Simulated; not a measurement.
Polarisability of the hassium ion Hs+, [Rn] 5f14 6d5 7s2, at imaginary frequency. All-electron calculation, scalar-relativistic Kohn-Sham, LB94 model potential, spin-unpolarised, spherical densities, finite nucleus; Fermi nuclear charge, rms radius 5.97 fm (estimated from 0.836 A^(1/3) + 0.57 fm). Program: a radial shooting solver on a logarithmic mesh with Libxc functionals. Response by self-consistent Sternheimer equations with the Hartree and adiabatic LDA kernel, the relativistic mass of each level held fixed and spin-orbit coupling left out.

| w (hartree) | alpha1(iw) (bohr^3) |
|---|---|
| 0.00266 | 25.39 |
| 0.0143 | 25.36 |
| 0.0360 | 25.23 |
| 0.0697 | 24.79 |
| 0.118 | 23.76 |
| 0.186 | 21.79 |
| 0.280 | 18.76 |
| 0.413 | 14.96 |
| 0.605 | 11.04 |
| 0.892 | 7.578 |
| 1.35 | 4.820 |
| 2.12 | 2.792 |
| 3.59 | 1.415 |
| 6.94 | 0.5630 |
| 17.5 | 0.1296 |

Static values: alpha1 = 25.39 bohr^3 (3.762 angstrom^3; uncoupled 49.95). C6 = 265.3, triple-dipole C9 = 4629 atomic units. One-pole (London) frequency 4 C6 / (3 alpha1^2) = 0.549 hartree, against 0.728 for minus the highest occupied eigenvalue.

Timing: the calculation behind this took 1.1 s of wall time on one thread (processor not recorded).
